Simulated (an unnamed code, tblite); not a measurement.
Cost and result up the ladder for TiCp2(CO3) (C11H10O3Ti) (25 atoms). Total charge 0; singlet. Geometry: r2SCAN-D4/def2-SVP.

```xyz
25

Ti    0.273   -0.022    0.020
C    -1.590    1.326    0.738
C    -0.550    2.200    0.335
C     0.544    2.022    1.229
C     0.191    1.020    2.159
C    -1.124    0.570    1.846
H    -2.565    1.229    0.261
H    -0.573    2.882   -0.516
H     1.512    2.514    1.152
H     0.841    0.607    2.930
H    -1.678   -0.208    2.374
C    -1.574   -1.357   -0.675
C    -0.469   -2.231   -0.526
C     0.508   -1.873   -1.491
C     0.015   -0.774   -2.231
C    -1.271   -0.443   -1.725
H    -2.487   -1.373   -0.080
H    -0.355   -3.007    0.232
H     1.501   -2.313   -1.584
H     0.563   -0.231   -3.001
H    -1.912    0.361   -2.085
O     1.975    0.595   -0.659
C     2.642   -0.232    0.166
O     3.839   -0.341    0.237
O     1.744   -0.921    0.895
```

The unnamed code on 2 threads of AMD EPYC 7R13 on a shared host and a share (18 GiB) of an NVIDIA H100 80GB HBM3; xTB runs through tblite. Times are rough, summed over both states, and most runs start from the orbitals of an earlier one. PBE0-D4/def2-TZVP serves as the yardstick here, not as an exact answer. The other state is a doublet.

The xTB rows come from tblite. Single mean-field runs in def2-TZVP are fitted with def2-universal-jkfit.

Raw xTB energies of ions are shifted by several eV.

| level | functions | wall time | vertical IE (eV) | difference from PBE0-D4/def2-TZVP (eV) |
| --- | --- | --- | --- | --- |
| GFN2-xTB | 75 | – | 13.12 | 4.73 |
| GFN1-xTB | 85 | – | 14.10 | 5.71 |
| PBE-D4/def2-TZVP (with forces) | 539 | 14 s | 8.09 | -0.30 |
| r2SCANh-D4/def2-TZVP (with forces) | 539 | 19 s | 8.27 | -0.12 |
| PBE0-D4/def2-TZVP | 539 | 24 s | 8.39 | 0.00 |
